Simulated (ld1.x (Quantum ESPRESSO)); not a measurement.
**Ni TM: all-electron and pseudo phase curves**

```json
{"Element": "nickel (Ni)", "Generator": "ld1.x (Quantum ESPRESSO) 7.5", "Type": "norm-conserving Troullier–Martins (Kleinman–Bylander form)", "Functional": "PBE", "Relativity": "fully relativistic", "Frozen core": "[Ne] 3s2", "Valence charge": "16", "Reference configuration": "3p6 3d8 4s1 4p0 (charge +1)", "Partial waves": "3p (bound): rc 0.85 bohr; 3d (bound): rc 1.10 bohr; 4f channel at 0.3 Ry: rc 1.90 bohr; 4s (bound): rc 2.10 bohr", "Local potential": "the s channel", "Core correction": "none"}
```

Open shells are filled in proportion to 2j + 1 (rel_dist='average').

The phase is arctan(r·u′/u) with u = r·R(r), unwrapped; energies in Ry, scanned from -8 to 5 Ry. A pole is an energy at which the radial function vanishes at the test radius. The pseudo phase is shifted by a multiple of π to meet the all-electron one at the reference energy, and phase errors are pseudo minus all-electron; the curves can meet again beyond the range given. Levels narrower than the energy grid can be missing from the lists of poles.

Question: For each channel, where are the poles, and over which energies does the pseudopotential scatter like the atom?

Answer:

```tsv
channel	radius (bohr)	reference energy (Ry)	poles, all-electron	poles, pseudo	unbroken range about the reference energy with phases within 0.05 rad	phase error 1 Ry above the reference energy (rad)
s	2.31	-0.97	1.50	1.36	below 2.9	-0.005
p1/2	2.31	-6.02	-6.00, 2.65	-6.00, 4.64	below -1.8	+0.003
p3/2	2.31	-5.86	-5.84, 2.73	-5.84, 4.70	below -1.8	+0.003
d3/2	2.31	-1.33	-1.18, 4.73	-1.17	below 0.0	+0.032
d5/2	2.31	-1.31	-1.16, 4.75	-1.15	below 0.0	+0.032
f5/2	2.31	0.30	none	none	the whole range	+0.000
f7/2	2.31	0.30	none	none	the whole range	+0.000
```

Phases in the d5/2 channel:

| E (Ry) | all-electron | pseudo |
| --- | --- | --- |
| -8.00 | 1.414 | 1.415 |
| -7.76 | 1.412 | 1.412 |
| -7.52 | 1.409 | 1.409 |
| -7.28 | 1.406 | 1.407 |
| -7.04 | 1.403 | 1.404 |
| -6.80 | 1.400 | 1.401 |
| -6.56 | 1.397 | 1.397 |
| -6.32 | 1.393 | 1.394 |
| -6.08 | 1.390 | 1.390 |
| -5.84 | 1.386 | 1.387 |
| -5.60 | 1.381 | 1.382 |
| -5.36 | 1.377 | 1.378 |
| -5.12 | 1.372 | 1.373 |
| -4.88 | 1.367 | 1.368 |
| -4.64 | 1.361 | 1.362 |
| -4.40 | 1.355 | 1.356 |
| -4.16 | 1.347 | 1.349 |
| -3.92 | 1.340 | 1.342 |
| -3.68 | 1.331 | 1.333 |
| -3.44 | 1.321 | 1.324 |
| -3.20 | 1.309 | 1.312 |
| -2.96 | 1.295 | 1.299 |
| -2.72 | 1.278 | 1.283 |
| -2.48 | 1.256 | 1.262 |
| -2.24 | 1.226 | 1.233 |
| -2.00 | 1.178 | 1.188 |
| -1.76 | 1.082 | 1.095 |
| -1.52 | 0.709 | 0.731 |
| -1.28 | -1.287 | -1.286 |
| -1.04 | -1.678 | -1.669 |
| -0.80 | -1.787 | -1.771 |
| -0.56 | -1.852 | -1.829 |
| -0.32 | -1.906 | -1.875 |
| -0.08 | -1.962 | -1.918 |
| 0.16 | -2.027 | -1.965 |
| 0.40 | -2.110 | -2.018 |
| 0.64 | -2.221 | -2.084 |
| 0.88 | -2.384 | -2.167 |
| 1.12 | -2.630 | -2.279 |
| 1.36 | -2.991 | -2.434 |
| 1.60 | -3.428 | -2.652 |
| 1.84 | -3.808 | -2.950 |
| 2.08 | -4.071 | -3.304 |
| 2.32 | -4.243 | -3.640 |
| 2.56 | -4.359 | -3.903 |
| 2.80 | -4.441 | -4.091 |
| 3.04 | -4.502 | -4.223 |
| 3.28 | -4.549 | -4.319 |
| 3.52 | -4.587 | -4.390 |
| 3.76 | -4.619 | -4.446 |
| 4.00 | -4.646 | -4.489 |
| 4.24 | -4.670 | -4.525 |
| 4.48 | -4.691 | -4.555 |
| 4.72 | -4.710 | -4.580 |
| 4.96 | -4.728 | -4.602 |

The calculation behind this took 3.7 s of wall time on one thread (processor not recorded).
